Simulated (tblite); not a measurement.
Compound: C₆H₁₂OSi₂.
Atom-mapped SMILES: `[CH3:1][C:2]1=[C:3]2[SiH2:4][O:5][SiH2:6][C@H:7]2[CH2:8][CH2:9]1` (hydrogens: H10, H11, H12 on C1; H13, H14 on Si4; H15, H16 on Si6; H17 on C7; H18, H19 on C8; H20, H21 on C9)

Computed with GFN2-xTB (tblite), gas phase: L-BFGS steps from a force-field or distance-geometry start until the largest atomic force falls under 0.01 eV/Å.

Geometry at step 15:
```
atom  x, y, z in Å
C1      2.2118    1.1029   -0.9070
C2      1.1847    0.2303   -0.2708
C3     -0.0298    0.5500    0.1726
Si4    -1.1985    2.0126    0.1593
O5     -2.6088    1.1476    0.1783
Si6    -2.5443   -0.4858    0.1656
C7     -0.7369   -0.6682    0.7384
C8      0.1495   -1.8481    0.3235
C9      1.5155   -1.2188    0.0017
H10     3.2095    0.8269   -0.5651
H11     2.0254    2.1437   -0.6629
H12     2.1891    1.0002   -1.9938
H13    -1.3096    2.8738   -1.0051
H14    -1.1959    2.7460    1.4177
H15    -3.5454   -1.0029    1.0873
H16    -2.7503   -0.9145   -1.2124
H17    -0.7377   -0.5649    1.8288
H18     0.2072   -2.6134    1.0958
H19    -0.2529   -2.3206   -0.5736
H20     2.0119   -1.7084   -0.8401
H21     2.1967   -1.2713    0.8614
```

Task: What forces act on the atoms?

Result: 
```json
{"atom": "C1", "Fx (eV/Å)": "-0.037", "Fy (eV/Å)": "0.078", "Fz (eV/Å)": "0.004"}
{"atom": "C2", "Fx (eV/Å)": "0.110", "Fy (eV/Å)": "-0.030", "Fz (eV/Å)": "0.040"}
{"atom": "C3", "Fx (eV/Å)": "0.053", "Fy (eV/Å)": "-0.036", "Fz (eV/Å)": "-0.065"}
{"atom": "Si4", "Fx (eV/Å)": "-0.123", "Fy (eV/Å)": "0.004", "Fz (eV/Å)": "0.035"}
{"atom": "O5", "Fx (eV/Å)": "0.033", "Fy (eV/Å)": "-0.041", "Fz (eV/Å)": "-0.026"}
{"atom": "Si6", "Fx (eV/Å)": "-0.080", "Fy (eV/Å)": "-0.021", "Fz (eV/Å)": "-0.016"}
{"atom": "C7", "Fx (eV/Å)": "0.017", "Fy (eV/Å)": "-0.056", "Fz (eV/Å)": "0.001"}
{"atom": "C8", "Fx (eV/Å)": "-0.002", "Fy (eV/Å)": "-0.027", "Fz (eV/Å)": "-0.067"}
{"atom": "C9", "Fx (eV/Å)": "-0.064", "Fy (eV/Å)": "-0.058", "Fz (eV/Å)": "0.044"}
{"atom": "H10", "Fx (eV/Å)": "-0.045", "Fy (eV/Å)": "0.012", "Fz (eV/Å)": "-0.012"}
{"atom": "H11", "Fx (eV/Å)": "-0.009", "Fy (eV/Å)": "0.111", "Fz (eV/Å)": "-0.012"}
{"atom": "H12", "Fx (eV/Å)": "-0.002", "Fy (eV/Å)": "-0.054", "Fz (eV/Å)": "0.045"}
{"atom": "H13", "Fx (eV/Å)": "0.108", "Fy (eV/Å)": "-0.011", "Fz (eV/Å)": "-0.123"}
{"atom": "H14", "Fx (eV/Å)": "0.042", "Fy (eV/Å)": "0.090", "Fz (eV/Å)": "0.105"}
{"atom": "H15", "Fx (eV/Å)": "0.012", "Fy (eV/Å)": "0.089", "Fz (eV/Å)": "0.054"}
{"atom": "H16", "Fx (eV/Å)": "0.017", "Fy (eV/Å)": "-0.067", "Fz (eV/Å)": "-0.060"}
{"atom": "H17", "Fx (eV/Å)": "0.044", "Fy (eV/Å)": "-0.057", "Fz (eV/Å)": "0.100"}
{"atom": "H18", "Fx (eV/Å)": "0.039", "Fy (eV/Å)": "0.011", "Fz (eV/Å)": "0.037"}
{"atom": "H19", "Fx (eV/Å)": "-0.019", "Fy (eV/Å)": "0.009", "Fz (eV/Å)": "-0.047"}
{"atom": "H20", "Fx (eV/Å)": "-0.035", "Fy (eV/Å)": "0.075", "Fz (eV/Å)": "0.025"}
{"atom": "H21", "Fx (eV/Å)": "-0.058", "Fy (eV/Å)": "-0.022", "Fz (eV/Å)": "-0.061"}
```

The largest, 0.16 eV/Å, acts on H13; the rms over all components is 0.056 eV/Å. The forces sum to zero within rounding, as they must for an isolated molecule in no field.

Task: Give the force on H13 in Eh/bohr and in nN.

Result: 0.164 eV/Å ÷ 51.422 = 0.00319 Eh/bohr, and 0.164 eV/Å × 1.602 = 0.26 nN.

Task: How far is this geometry from the end of the optimisation?

Result: 0.075 eV above it, and 0.242 Å rms away after alignment. The bonds farthest from their final lengths, with half the difference of the two atoms' forces along the bond (positive lengthens):

| bond | now (Å) | final (Å) | force along bond (eV/Å) |
| --- | --- | --- | --- |
| Si4–H13 | 1.453 | 1.459 | +0.05 |
| Si4–O5 | 1.655 | 1.650 | -0.06 |
| Si6–C7 | 1.905 | 1.909 | +0.05 |
| Si4–H14 | 1.457 | 1.461 | +0.05 |
| C7–H17 | 1.095 | 1.098 | +0.05 |
| C9–H21 | 1.098 | 1.095 | -0.04 |

The angle farthest from its final value is C3–Si4–H13, 121.1° against 115.0°.

The cost below is that of the whole relaxation. Time: 3.4 s. Hardware: Intel Xeon at 2.50 GHz, one thread, no GPU, shared host with 64 logical CPUs at a one-minute load of 64.
